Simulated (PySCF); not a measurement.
Calculated NMR data

A single conformation, no solvent, relativity neglected, equivalent nuclei averaged. PBE0/pcSseg-1 with gauge-including orbitals; J: B3LYP/pcJ-1 (spin–dipole term left out of most H,H and C,H couplings); coordinates at the PBE0-D3(BJ)/def2-SVP level; PySCF 2.14.

Shifts are taken against calculated references (same method and geometry level): ¹H and ¹³C vs TMS. Multiplet labels drop J under 1 Hz and among equivalent protons, and merge close values. Unscaled 3J(H,H) run several per cent high. Splittings of carbon signals by F and P are missing where no couplings were computed. Where no couplings were computed, multiplicities follow the n + 1 count of equivalent neighbours, and m marks all less simple cases (inequivalent or close neighbours, rings, F or P nearby). Couplings to H on boron are left out. Carbons bonded to boron are broad in practice. Shifts are as computed. Against solution values, carbons near 30 ppm lie about +2 ppm off and those near 130 ppm about +5 ppm. Of 1313 compounds with measured shifts, 239 miss one by over three times the rms of a fit or turn the order of signals round; such compounds aren't used in these exercises.

Compound 1 (C$_{5}$H$_{5}$B). ¹H NMR (600 MHz, computed): δ 6.64 (br, 2H), 2.33 (s, 3H). ¹³C{¹H} NMR (computed): δ 147.4, 115.8, 91.2, 70.2, 7.1. Structure: SMILES C(B)#CC#CC.

Compound 2 (C$_{7}$H$_{9}$OP). ¹H NMR (600 MHz, computed): δ 6.86 (m, 2H), 6.42 (m, 2H), 6.16 (m, 2H), 1.98 (s, 3H). ¹³C{¹H} NMR (computed): δ 143.4, 140.2, 106.9, 80.4, 5.3. Structure: `InChI=1S/C7H9OP/c1-4-7-9(8,5-2)6-3/h5-6H,2-3H2,1H3`.

Wall time of the runs: B3LYP/pcJ-1 indirect spin-spin coupling (11 atoms), 25 s; PBE0/pcSseg-1 NMR shielding (2 runs, 11 to 18 atoms), 14 to 45 s each. They ran on one thread of Arm Neoverse V1 or Arm Neoverse V2. The times give a sense of scale, and aren't a controlled comparison. The hosts were shared with other jobs, which can slow a run.
